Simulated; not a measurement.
At I, configuration [Hg] 6p5 (the NIST ground configuration). Method: scalar-relativistic Kohn-Sham, LDA (Slater exchange, Perdew-Wang correlation), spin-unpolarised, spherical densities, finite nucleus; Fermi nuclear charge, rms radius 5.5391 fm; hard spherical wall at 6 bohr; computed with a radial shooting solver on a logarithmic mesh with Libxc functionals.

Unscreened Slater integrals over Kohn-Sham orbitals (cm^-1). Empty in this configuration: 7s.

integral    value
F0(6p,6p)   77929
F2(6p,6p)   42251
F0(6p,6s)   86755
G1(6p,6s)   52510
F0(6p,5d)   96439
F2(6p,5d)   29234
G1(6p,5d)   10048
G3(6p,5d)  8786.6
F0(6p,5p)   98645
F2(6p,5p)   22863
G0(6p,5p)  3726.2
G2(6p,5p)  5047.1
F0(6p,7s)   60292
G1(6p,7s)   11050
F0(6s,6s)  101210
F0(6s,5d)  120450
G2(6s,5d)   23104
F0(6s,5p)  124800
G1(6s,5p)  9715.9
F0(6s,7s)   63688
G0(6s,7s)  4860.5
F0(5d,5d)  176020
F2(5d,5d)   92540
F4(5d,5d)   62229
F0(5d,5p)  194100
F2(5d,5p)   99387
G1(5d,5p)  122260
G3(5d,5p)   76449
F0(5d,7s)   68616
G2(5d,7s)  4704.9
F0(5p,5p)  220350
F2(5p,5p)  118860
F0(5p,7s)   69888
G1(5p,7s)  2565.9
F0(7s,7s)   53366

Derived for the open shells (J is the average intra-shell exchange parameter used in DFT+U). 6p: J = F2/5 = 8450 cm^-1.

Time and hardware: the calculation behind this needed 0.16 s of wall time on one thread (processor not recorded).
